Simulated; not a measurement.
Family: H-ended Si nanodots. All species are isolated molecules in the gas phase. Each species was relaxed from one start; no search for lower structures was made at this level. Strings in code marks are SMILES.

Level of theory: PBE-D3(BJ)/def2-SVP.

| species | HOMO–LUMO gap (eV) | dipole moment (D) |
|---|---|---|
| Si10H16 nanodot `[SiH2]1[SiH]2[SiH2][SiH]3[SiH2][SiH]1[SiH2][SiH]([SiH2]2)[SiH2]3` | 4.95 | 0.00 |
| Si14H20 nanodot `[SiH2]1[SiH]2[SiH2][SiH]3[SiH]4[SiH2][SiH]5[SiH2][SiH]([SiH]14)[SiH]([SiH2]2)[SiH]3[SiH2]5` | 4.43 | … |
| Si17H36 nanodot | 4.39 | – |
| Si26H32 nanodot | 4.03 | 0.00 |

### Question
Some entries are withheld; supply them.

### Answer

- Si14H20 nanodot `[SiH2]1[SiH]2[SiH2][SiH]3[SiH]4[SiH2][SiH]5[SiH2][SiH]([SiH]14)[SiH]([SiH2]2)[SiH]3[SiH2]5`, dipole moment (D): 0.00
